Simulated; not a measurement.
Reactions of CH6BNSi, SMILES `B[SiH2]N=C`.

Program: an electronic-structure code. Geometries: PBE0-D4/def2-TZVP. ΔE: electronic, gas phase. CCSD(T)/CBS is the MP2 limit (def2-TZVPP, def2-QZVPP) plus CCSD(T) − MP2 in def2-TZVPP, frozen cores. This one scheme is used for every species. Elements past krypton have def2 core potentials. For Te outer-core shells are correlated without core-valence functions, which leaves a few kJ/mol of doubt a bond. One conformer a species, not always the lowest.

```tsv
reaction	MP2/CBS(def2) (kcal/mol)	HF/CBS(def2) (kcal/mol)	CCSD(T)/CBS(def2) (kcal/mol)
`B[SiH2]N=C` → `C=NB[SiH3]`	-24.2	-17.6	-24.5
`B[SiH2]N=C` → `B1CN[SiH2]1`	-10.7	-1.1	-8.2
`B[SiH2]N=C` → `B[SiH2]C=N`	11.6	13.7	10.4
`B[SiH2]N=C` → `NB1C[SiH2]1`	-34.2	-17.8	-31.0
`B[SiH2]N=C` + H₂Te → `C=N[SiH2][TeH]` + BH₃	-26.1	-20.6	-22.2
```

Largest T1 diagnostic: 0.017, for `C=NB[SiH3]`.

Wall-clock times of runs on species here: PBE0-D4/def2-TZVP vibrational analysis (7 runs), 1.5 s to 3.7 min each. They ran on 2 threads of various AMD EPYC, Arm Neoverse and Intel Xeon processors (where recorded). Some shared hosts; development build.
